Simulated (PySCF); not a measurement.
# How methods differ on the excitation energy of Rn²⁺

Rn²⁺ [Xe] 4f14 5d10 6s2 6p4 (3P) → Rn²⁺ [Xe] 4f14 5d10 6s1 6p5 (3P), as a difference of total energies. All numbers are calculated (PySCF 2.14, a scalar-relativistic core potential, in aug-cc-pVQZ-PP with ECP60MDF). Correlated levels: valence: 5s2 5p6 5d10 frozen. The calculations carry no spin-orbit coupling.

```json
{"method": "UHF", "excitation energy (cm⁻¹)": "133860"}
{"method": "LDA", "excitation energy (cm⁻¹)": "125840"}
{"method": "PBE", "excitation energy (cm⁻¹)": "124940"}
{"method": "PBE0", "excitation energy (cm⁻¹)": "127530"}
{"method": "r2SCAN", "excitation energy (cm⁻¹)": "126590"}
{"method": "r2SCAN0", "excitation energy (cm⁻¹)": "128780"}
{"method": "M06-L", "excitation energy (cm⁻¹)": "125680"}
{"method": "MN15", "excitation energy (cm⁻¹)": "133080"}
{"method": "PBEsol", "excitation energy (cm⁻¹)": "125490"}
{"method": "MP2 (valence)", "excitation energy (cm⁻¹)": "125550"}
{"method": "SCS-MP2 (valence)", "excitation energy (cm⁻¹)": "124310"}
```

Spin-orbit coupling is strong in these open shells (close to jj coupling). The scalar numbers leave it out and a first-order estimate fails, so it can dominate the gap to the real levels.
